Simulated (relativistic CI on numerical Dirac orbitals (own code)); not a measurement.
**Electric-dipole lines of No⁸⁰⁺**

Method of calculation: Dirac-Coulomb-Breit CI, KLI orbitals optimised for each configuration, model QED, unscaled Slater integrals (own radial code, finite nucleus).

CI space (outside the closed core [Ne]): 3s2 3p6 3d4, 3s2 3p5 3d5, 3s2 3p4 3d6, 3s 3p6 3d5, 3p6 3d6, 3s 3p5 3d6, 3s2 3p6 3d3 4s, 3s2 3p6 3d3 4p, 3s2 3p6 3d3 4d, 3s2 3p5 3d4 4s, 3s2 3p6 3d3 4f, 3s2 3p6 3d2 4s2, 3s2 3p6 3d2 4s 4p, 3s 3p6 3d4 4s, 3s2 3p6 3d2 4s 4d, 3s2 3p6 3d3 5s. Levels of other configurations are missing.

```
λ vac (nm)                   Lower                    Upper   A (s⁻¹)        gf  Branching (%)
    1.4180   3s2 3p6 3d4 3G_4 [14]  3s2 3p5 3d5 3G°_3 [130]  4.01e+12  8.47e-01           53.7
    1.4204    3s2 3p6 3d4 3H_4 [8]  3s2 3p5 3d5 3G°_3 [121]  3.87e+12  8.19e-01           59.8
    1.4250   3s2 3p6 3d4 3F_4 [17]  3s2 3p5 3d5 3D°_3 [134]  6.76e+12  1.44e+00           93.5
    1.4253    3s2 3p6 3d4 5D_2 [6]  3s2 3p5 3d5 5P°_1 [116]  6.56e+12  5.99e-01           83.3
    1.4253   3s2 3p6 3d4 5D_4 [24]  3s2 3p5 3d5 3G°_3 [171]  5.38e+12  1.15e+00           72.1
    1.4262   3s2 3p6 3d4 1I_6 [11]  3s2 3p5 3d5 3G°_5 [124]  6.03e+12  2.02e+00           90.6
    1.4272    3s2 3p6 3d4 1D_2 [4]   3s2 3p5 3d5 3D°_1 [68]  6.83e+12  6.26e-01           94.8
    1.4298   3s2 3p6 3d4 3H_6 [26]  3s2 3p5 3d5 3G°_5 [174]  6.91e+12  2.33e+00           89.4
    1.4305    3s2 3p6 3d4 3F_3 [5]   3s2 3p5 3d5 3D°_2 [69]  6.32e+12  9.69e-01           94.7
    1.4324    3s2 3p6 3d4 5D_1 [2]   3s2 3p5 3d5 3D°_1 [60]  6.87e+12  6.34e-01           98.0
    1.4325    3s2 3p6 3d4 1G_4 [3]   3s2 3p5 3d5 1G°_4 [66]  6.73e+12  1.86e+00           90.2
    1.4333  3s2 3p5 3d5 3F°_4 [20]   3s2 3p4 3d6 3F_4 [144]  4.22e+12  1.17e+00           64.3
    1.4358   3s2 3p6 3d4 3H_5 [10]  3s2 3p5 3d5 3G°_4 [119]  5.32e+12  1.48e+00           80.7
    1.4373    3s2 3p6 3d4 1G_4 [3]   3s2 3p5 3d5 3F°_3 [63]  4.79e+12  1.04e+00           76.0
    1.4398    3s2 3p6 3d4 3F_3 [5]   3s2 3p5 3d5 3F°_3 [67]  5.09e+12  1.11e+00           79.0
    1.4411   3s2 3p6 3d4 3G_5 [27]  3s2 3p5 3d5 3F°_4 [172]  4.89e+12  1.37e+00           76.7
    1.4437    3s2 3p6 3d4 3P_0 [1]   3s2 3p5 3d5 3D°_1 [23]  6.10e+12  5.72e-01           98.9
    1.4475    3s2 3p6 3d4 1D_2 [4]   3s2 3p5 3d5 3D°_2 [65]  5.47e+12  8.59e-01           82.5
    1.4484  3s2 3p5 3d5 3D°_3 [22]   3s2 3p4 3d6 3D_3 [146]  4.65e+12  1.02e+00           67.2
    1.4622   3s2 3p6 3d4 3H_5 [10]  3s2 3p5 3d5 3H°_5 [111]  4.68e+12  1.65e+00           82.4
    1.4632   3s2 3p6 3d4 3F_4 [17]  3s2 3p5 3d5 3F°_4 [131]  4.82e+12  1.39e+00           80.1
    1.4652   3s2 3p6 3d4 1I_6 [11]  3s2 3p5 3d5 1I°_6 [113]  5.10e+12  2.13e+00           92.8
    1.4837    3s2 3p6 3d4 1G_4 [3]   3s2 3p5 3d5 3G°_5 [56]  1.40e+12  5.08e-01           97.4
    1.4886  3s2 3p5 3d5 3D°_1 [23]   3s2 3p4 3d6 3D_2 [149]  7.19e+12  1.19e+00           71.6
    1.4928    3s2 3p6 3d4 3F_3 [5]   3s2 3p5 3d5 3G°_4 [59]  2.07e+12  6.21e-01           84.1
    1.4967   3s2 3p6 3d4 3G_5 [27]  3s2 3p5 3d5 3G°_5 [166]  3.21e+12  1.19e+00           88.6
    1.5027  3s2 3p5 3d5 3F°_4 [20]   3s2 3p4 3d6 3G_5 [140]  2.69e+12  1.00e+00           94.9
    1.5041    3s2 3p6 3d4 1D_2 [4]   3s2 3p5 3d5 3G°_3 [55]  1.63e+12  3.87e-01           69.8
    1.5090   3s2 3p6 3d4 3H_6 [26]  3s2 3p5 3d5 3H°_6 [162]  3.10e+12  1.38e+00           94.1
    1.5313    3s2 3p6 3d4 1G_4 [3]   3s2 3p5 3d5 3G°_5 [51]  9.87e+11  3.82e-01           97.1
```

Terms are leading LS components. Brackets give the number of a level in order of energy, since labels repeat. The list gives strong lines, with weight on those to low levels, without lines whose two gauges differ by over a factor of 2.5, among the lowest 200 of 2439 levels, so that lines to higher ones, which can be the strongest, are missing. Levels whose partners in the same complex of configurations lie outside the list can be far off, and so can their lines. Rates are taken at the computed energies, electric ones in the length gauge.

At this charge energies of transitions that change n are usually good to better than 1 %, and those within a shell (Δn = 0) to a few per cent.

LS names give the leading component of a level, which can be under half, so a name can repeat, a term be missing and a line seem to break the LS rules.

Run time: the run behind this needed 2.3 s of wall time on one thread (processor not recorded).
